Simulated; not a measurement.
Initial-state core-level shifts of the uranium ion U2+ when its valence configuration changes from [Rn] 5f4. All-electron calculation, scalar-relativistic Kohn-Sham, BLYP, spin-unpolarised, spherical densities, point nucleus. Program: a radial shooting solver on a logarithmic mesh with Libxc functionals. Shifts are changes of the shell-averaged eigenvalues in eV (positive: less bound).

valence           1s       3p       3d       4f
5f3.5 6d0.5   -1.912   -2.139   -2.131   -2.135
5f3.5 7s0.5   -2.601   -2.841   -2.836   -2.832
5f3 7s1       -5.473   -5.987   -5.977   -5.962
5f3 7p1       -6.793   -7.296   -7.286   -7.272
5f3.5 7p0.5   -3.258   -3.491   -3.486   -3.483
5f2 7p2      -14.515  -15.666  -15.645  -15.578
5f2 6d2       -8.515   -9.585   -9.547   -9.531
5f2 7s2      -11.892  -13.053  -13.031  -12.966
5f3 6d1       -3.982   -4.463   -4.446   -4.448

Timing: 10 timed runs behind this took 0.21 to 0.22 s of wall time each (median 0.22 s), on one thread (processor not recorded).
